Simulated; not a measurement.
Someone proposes this structure and relaxes it. W(O)3 (intended: bonds W1–O2, W1–O3, W1–O4), all coordinates scaled by 1.25.

```xyz
4

W      0.0000     0.0000     0.0000
O      1.9392    -0.4379    -0.8564
O     -0.6578    -1.0425     1.7794
O     -1.2815     1.4804    -0.9230
```
Charge 0, spin multiplicity 3.

### Question
Where does a relaxation with B3LYP (VWN5)/def2-TZVP with def2 ECPs, unrestricted as run take it?

### Answer
After 7 energy evaluations the energy has fallen by 140.9 kcal/mol and the intended bonds are there. The end point (C2v): first-order saddle, 95i cm⁻¹. The lowest imaginary mode moves mainly O2, O4, O3.
Followed downhill from there, the structure relaxes by a further 1.05 kcal/mol and now the bonds are those of the previous point (now against before: another conformation or arrangement). The end point (Cs): minimum.

Final geometry:
```xyz
4

W     -0.0516    -0.0905    -0.1141
O      1.6048    -0.1392    -0.5777
O     -0.4623    -0.7196     1.6281
O     -0.8684     1.3339    -0.6289
```

At the end point <S²> = 2.01. Spin–orbit coupling is left out, which matters for heavy atoms. The multiplicity was held at 3; other spin states were not compared, and one may lie lower. Bonds are judged by distance (1.2 times the sum of covalent radii, 1.32 for bridging hydrogen, 1.5 where pieces are held stiffly; atoms across a flat four-ring of two O, N, S or halogen bridges, and doubly bridged s-block atoms, are not joined).
